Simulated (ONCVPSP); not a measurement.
# How hard is this Am (Z = 95) ONCV potential?

| Property | Result |
| --- | --- |
| Element | Am |
| Generator | ONCVPSP 4.0.1 |
| Type | optimised norm-conserving Vanderbilt (ONCV) |
| Functional | PBE |
| Relativity | scalar-relativistic |
| Frozen core | [Xe] 4f14 5d10 |
| Valence charge | 17 |
| Reference configuration | 5f6 6s2 6p6 6d1 7s2 |
| Partial waves | 6s+7s: rc 2.60 bohr, ncon 5, nbas 8, qcut 5.5 1/bohr, 2 projectors; 6p: rc 2.85 bohr, ncon 4, nbas 6, qcut 4.5 1/bohr, 1 projector; 6d: rc 3.20 bohr, ncon 3, nbas 8, qcut 5.9 1/bohr, 1 projector; 5f: rc 1.20 bohr, ncon 4, nbas 8, qcut 10.7 1/bohr, 2 projectors, debl 1.6 Ha |
| Local potential | polynomial inside 0.85 bohr (lpopt 5, dvloc0 0 Ha) |
| Core correction | none |

Q: For each optimised wave give the share of its norm inside rc, the residual kinetic energy above qcut (Ha) and the cutoffs (Ha) for errors of 10, 1, 0.1 and 0.01 mHa per electron.

A:

```
         wave  norm inside rc  residual KE  10 mHa  1 mHa  0.1 mHa  0.01 mHa
           6s           0.989      2.4e-06     7.7   10.5     12.5      14.1
           7s           0.149      3.3e-06     6.0    9.8     12.3      14.2
           6p           0.958      1.8e-07     4.4    5.8      7.0       8.1
           6d           0.589      3.5e-10     3.9    5.4      6.7       7.9
           5f           0.537      8.6e-04    47.3   57.0    163.7     195.2
f projector 2           0.116      4.9e-04    44.7   54.6     78.6     135.4
```

The occupied waves need 57 Ha and 164 Ha for 1 and 0.1 mHa. Note: ghosts flagged at negative energy: s at -583.0 eV, p at -332.4 eV, d at -148.1 eV; GHOST(+) flagged for s at 57.6 eV. A true bound ghost makes a file unfit for plane-wave use.

Time and hardware: the ONCVPSP run behind this took 6.2 s of wall time on one thread (processor not recorded).
